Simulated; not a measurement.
Relaxation of Cu(hfac)(PH3) (C₅H₄CuF₆O₂P) (charge 0, singlet) with RKS PBE-D4/def2-SVP.

Positions (Å) and forces (eV/Å) at steps 17, 18, 19, 20, 21, 22, 23, 25, 26, 28 of 28:

```xyz
19
step=17 energy=-79512.2048 eV
Cu   -0.891   -1.512    0.269    0.003   -0.005   -0.003
O     1.022   -1.141   -0.051   -0.006    0.008   -0.008
C     1.451    0.037   -0.248    0.009   -0.003    0.033
C     2.983    0.115   -0.445    0.027   -0.005   -0.006
F     3.403   -0.849   -1.287   -0.010    0.050    0.031
F     3.605   -0.068    0.744   -0.024    0.000   -0.063
F     3.384    1.308   -0.941    0.000   -0.047    0.024
C     0.724    1.245   -0.262   -0.007    0.001   -0.022
C    -0.661    1.322    0.002    0.003   -0.001    0.000
C    -1.293    2.731    0.074   -0.019    0.044    0.015
F    -2.547    2.722   -0.414    0.085    0.016    0.022
F    -0.578    3.652   -0.616   -0.053   -0.043    0.055
F    -1.348    3.139    1.366   -0.013   -0.023   -0.094
O    -1.471    0.376    0.241    0.004    0.011    0.004
H     1.265    2.175   -0.470   -0.001   -0.004    0.005
P    -1.985   -3.345    0.479   -0.001   -0.001    0.003
H    -1.418   -4.486    1.137    0.002    0.002    0.001
H    -2.388   -4.023   -0.717   -0.001   -0.002    0.003
H    -3.259   -3.397    1.137    0.001    0.001    0.002
19
step=18 energy=-79512.1949 eV rejected
Cu   -0.895   -1.502    0.264    0.020   -0.017    0.004
O     1.021   -1.137   -0.055   -0.019   -0.002    0.019
C     1.454    0.041   -0.243    0.030   -0.006   -0.060
C     2.984    0.106   -0.460    0.197   -0.053   -0.010
F     3.360   -0.780   -1.416   -0.059    0.280    0.270
F     3.626   -0.223    0.693   -0.134    0.097   -0.340
F     3.408    1.340   -0.837   -0.038   -0.313    0.089
C     0.730    1.251   -0.260   -0.003    0.044    0.018
C    -0.656    1.330   -0.003   -0.022    0.014    0.061
C    -1.301    2.733    0.062   -0.201    0.272    0.056
F    -2.494    2.738   -0.591    0.564    0.098    0.319
F    -0.508    3.697   -0.487   -0.401   -0.321    0.252
F    -1.531    3.070    1.368    0.077   -0.094   -0.662
O    -1.468    0.385    0.236    0.000    0.022   -0.024
H     1.274    2.181   -0.454   -0.004   -0.016   -0.001
P    -1.977   -3.338    0.503   -0.017   -0.028    0.000
H    -1.395   -4.464    1.175    0.002    0.008   -0.003
H    -2.391   -4.042   -0.675    0.008    0.013    0.013
H    -3.242   -3.386    1.178    0.002    0.002   -0.001
19
step=19 energy=-79512.2080 eV
Cu   -0.894   -1.507    0.263   -0.004    0.007    0.007
O     1.019   -1.137   -0.052    0.015   -0.032    0.019
C     1.452    0.040   -0.245   -0.080    0.051   -0.106
C     2.979    0.113   -0.454    0.019   -0.024    0.041
F     3.382   -0.814   -1.342    0.018   -0.006   -0.020
F     3.599   -0.133    0.722    0.083   -0.015    0.024
F     3.395    1.322   -0.895   -0.010   -0.010    0.005
C     0.728    1.249   -0.265   -0.027   -0.078    0.031
C    -0.654    1.328    0.000    0.008   -0.051   -0.023
C    -1.293    2.729    0.069    0.008   -0.001   -0.009
F    -2.511    2.727   -0.500   -0.021    0.033   -0.007
F    -0.545    3.674   -0.545    0.002    0.023    0.008
F    -1.433    3.092    1.365   -0.040    0.055    0.031
O    -1.466    0.384    0.243   -0.009   -0.043    0.000
H     1.272    2.174   -0.471    0.036    0.091   -0.011
P    -1.984   -3.341    0.488    0.005   -0.004   -0.009
H    -1.403   -4.470    1.154   -0.001   -0.006    0.007
H    -2.394   -4.038   -0.695    0.004    0.011    0.009
H    -3.251   -3.392    1.159   -0.003   -0.001    0.004
19
step=20 energy=-79512.2114 eV
Cu   -0.896   -1.504    0.259    0.000    0.010    0.006
O     1.017   -1.135   -0.062    0.000   -0.029   -0.014
C     1.452    0.041   -0.254   -0.038    0.031    0.017
C     2.980    0.107   -0.461    0.103   -0.031    0.027
F     3.369   -0.782   -1.399   -0.012    0.058    0.069
F     3.608   -0.204    0.699   -0.030    0.021   -0.128
F     3.407    1.332   -0.847   -0.010   -0.062    0.025
C     0.731    1.253   -0.262   -0.001   -0.050    0.008
C    -0.652    1.332    0.002   -0.025   -0.049   -0.041
C    -1.298    2.731    0.065   -0.063    0.132    0.051
F    -2.481    2.740   -0.584    0.162    0.033    0.094
F    -0.514    3.695   -0.478   -0.111   -0.091    0.079
F    -1.526    3.064    1.362    0.000   -0.006   -0.203
O    -1.466    0.387    0.236    0.004   -0.023    0.007
H     1.277    2.179   -0.459    0.020    0.059   -0.005
P    -1.979   -3.339    0.502   -0.001   -0.008   -0.002
H    -1.392   -4.461    1.174   -0.001   -0.003    0.000
H    -2.395   -4.046   -0.674    0.005    0.009    0.010
H    -3.242   -3.388    1.180   -0.002    0.001    0.001
19
step=21 energy=-79512.2133 eV
Cu   -0.895   -1.505    0.259    0.002    0.006    0.001
O     1.017   -1.136   -0.067    0.002   -0.008    0.015
C     1.453    0.042   -0.249   -0.027    0.009   -0.048
C     2.982    0.105   -0.463    0.068   -0.012    0.027
F     3.362   -0.775   -1.411   -0.017    0.050    0.048
F     3.617   -0.218    0.688   -0.021    0.013   -0.080
F     3.409    1.333   -0.839   -0.009   -0.051    0.019
C     0.731    1.254   -0.255    0.008   -0.019    0.003
C    -0.655    1.331   -0.002    0.001   -0.021    0.033
C    -1.300    2.733    0.063   -0.049    0.092    0.025
F    -2.473    2.747   -0.601    0.106    0.022    0.060
F    -0.508    3.697   -0.464   -0.079   -0.066    0.057
F    -1.545    3.061    1.356    0.012   -0.023   -0.156
O    -1.468    0.385    0.229    0.001   -0.005   -0.010
H     1.278    2.182   -0.446    0.002    0.015    0.001
P    -1.978   -3.340    0.507   -0.001   -0.006    0.001
H    -1.391   -4.463    1.179   -0.001    0.001    0.000
H    -2.393   -4.045   -0.669    0.002    0.004    0.006
H    -3.241   -3.388    1.185    0.000    0.001    0.000
19
step=22 energy=-79512.2165 eV
Cu   -0.893   -1.504    0.260    0.004    0.006    0.003
O     1.018   -1.137   -0.070    0.001    0.010   -0.003
C     1.454    0.042   -0.250   -0.005   -0.008    0.001
C     2.983    0.104   -0.471   -0.004   -0.001    0.000
F     3.350   -0.746   -1.451   -0.001    0.003   -0.004
F     3.624   -0.262    0.660    0.002   -0.005   -0.002
F     3.415    1.340   -0.809    0.002    0.001    0.002
C     0.733    1.254   -0.247   -0.006   -0.013    0.004
C    -0.653    1.331    0.004   -0.007   -0.005    0.003
C    -1.303    2.733    0.060    0.000   -0.002    0.001
F    -2.439    2.756   -0.662    0.004    0.001   -0.005
F    -0.490    3.705   -0.412    0.001    0.002    0.005
F    -1.613    3.041    1.339   -0.007   -0.002   -0.003
O    -1.468    0.385    0.230    0.009    0.004   -0.003
H     1.280    2.184   -0.432    0.007    0.011   -0.003
P    -1.976   -3.338    0.517    0.000   -0.001    0.001
H    -1.389   -4.459    1.192    0.000    0.000    0.001
H    -2.394   -4.046   -0.656   -0.001   -0.001    0.001
H    -3.238   -3.383    1.198    0.000    0.000    0.001
19
step=23 energy=-79512.2143 eV rejected
Cu   -0.890   -1.502    0.262    0.001    0.003    0.001
O     1.020   -1.136   -0.077    0.000    0.024    0.001
C     1.457    0.043   -0.247    0.019   -0.045   -0.005
C     2.984    0.100   -0.488    0.072   -0.019   -0.017
F     3.319   -0.682   -1.540   -0.023    0.120    0.147
F     3.639   -0.362    0.603   -0.062    0.062   -0.153
F     3.429    1.355   -0.741   -0.014   -0.150    0.023
C     0.739    1.257   -0.230   -0.012    0.012    0.002
C    -0.649    1.333    0.012   -0.058    0.021    0.007
C    -1.308    2.732    0.051   -0.109    0.122    0.011
F    -2.368    2.773   -0.795    0.301    0.043    0.253
F    -0.451    3.726   -0.299   -0.252   -0.183    0.091
F    -1.761    2.992    1.306    0.105   -0.024   -0.364
O    -1.466    0.387    0.229    0.021    0.002    0.000
H     1.287    2.188   -0.406    0.014    0.013    0.003
P    -1.972   -3.333    0.538   -0.003   -0.004    0.001
H    -1.381   -4.449    1.219    0.002   -0.001    0.001
H    -2.399   -4.052   -0.625    0.000    0.000    0.000
H    -3.229   -3.372    1.228    0.000    0.002    0.001
19
step=25 energy=-79512.2181 eV rejected
Cu   -0.889   -1.502    0.263   -0.002   -0.003   -0.002
O     1.020   -1.136   -0.080   -0.002    0.013    0.004
C     1.458    0.044   -0.246    0.017   -0.021    0.000
C     2.984    0.100   -0.491    0.052   -0.016   -0.008
F     3.314   -0.670   -1.550   -0.017    0.074    0.090
F     3.643   -0.374    0.591   -0.050    0.044   -0.099
F     3.431    1.355   -0.732   -0.009   -0.089    0.014
C     0.740    1.258   -0.223   -0.003    0.015   -0.008
C    -0.648    1.333    0.015   -0.024    0.017    0.000
C    -1.309    2.731    0.048   -0.076    0.081    0.017
F    -2.357    2.773   -0.807    0.178    0.022    0.146
F    -0.452    3.725   -0.290   -0.146   -0.109    0.053
F    -1.775    2.991    1.295    0.071   -0.023   -0.222
O    -1.465    0.386    0.228    0.009    0.003    0.005
H     1.289    2.190   -0.395   -0.001   -0.010    0.007
P    -1.972   -3.333    0.541   -0.001    0.001    0.001
H    -1.383   -4.450    1.222    0.001    0.001    0.000
H    -2.399   -4.051   -0.622   -0.001   -0.001    0.000
H    -3.229   -3.370    1.231    0.001    0.001    0.000
19
step=26 energy=-79512.2183 eV rejected
Cu   -0.890   -1.503    0.262   -0.005   -0.003    0.002
O     1.019   -1.135   -0.076    0.018   -0.020    0.027
C     1.457    0.043   -0.244   -0.037    0.029   -0.059
C     2.982    0.102   -0.485   -0.007    0.023   -0.010
F     3.323   -0.691   -1.519    0.004   -0.034   -0.042
F     3.633   -0.339    0.611    0.053   -0.038    0.070
F     3.429    1.349   -0.756   -0.021    0.022   -0.002
C     0.739    1.257   -0.228   -0.009    0.003    0.003
C    -0.648    1.333    0.017   -0.027   -0.022   -0.090
C    -1.307    2.731    0.053    0.029    0.053   -0.005
F    -2.376    2.770   -0.765   -0.023   -0.036   -0.025
F    -0.465    3.721   -0.321    0.039   -0.007   -0.012
F    -1.730    3.006    1.305   -0.033   -0.010    0.067
O    -1.465    0.385    0.227    0.001    0.012    0.044
H     1.286    2.186   -0.417    0.016    0.026    0.032
P    -1.973   -3.335    0.535   -0.001    0.000   -0.004
H    -1.384   -4.454    1.213    0.000    0.001    0.001
H    -2.398   -4.050   -0.632    0.001   -0.002   -0.001
H    -3.232   -3.375    1.221    0.001    0.002    0.003
19
step=28 energy=-79512.2197 eV
Cu   -0.890   -1.503    0.264   -0.002   -0.001    0.000
O     1.019   -1.135   -0.076    0.004   -0.002    0.004
C     1.457    0.044   -0.246   -0.005   -0.002   -0.010
C     2.983    0.101   -0.488    0.010    0.000    0.000
F     3.319   -0.682   -1.533   -0.003    0.007    0.010
F     3.638   -0.354    0.602   -0.005    0.001   -0.015
F     3.428    1.351   -0.746    0.001   -0.005    0.003
C     0.739    1.258   -0.229    0.006    0.000    0.011
C    -0.649    1.333    0.014   -0.007   -0.009   -0.019
C    -1.308    2.731    0.051   -0.002    0.007    0.004
F    -2.366    2.771   -0.784    0.016    0.003    0.009
F    -0.459    3.722   -0.306   -0.012   -0.007    0.007
F    -1.751    2.997    1.299   -0.002    0.000   -0.016
O    -1.465    0.386    0.231    0.002    0.007    0.008
H     1.288    2.189   -0.404    0.000    0.001    0.002
P    -1.973   -3.334    0.537    0.001    0.001    0.000
H    -1.383   -4.451    1.216    0.000    0.000    0.001
H    -2.399   -4.051   -0.628    0.000    0.000    0.001
H    -3.231   -3.373    1.226    0.000    0.000    0.001
```

The relaxation made no stability test and no search for a lower SCF solution.

The PBE-D4/def2-SVP relaxation behind this (19 atoms in its input) took 98 s on one NVIDIA H100 GPU, with 2 threads of AMD EPYC 7R13. Command: `dft run in.yaml --threads 2 --pin off --events-out ev --progress --plain --max-ram 32768MiB --backend cuda --devices 0, --max-vram 18GiB`. The host and GPU were shared, so the time is rough. The program was a development build.
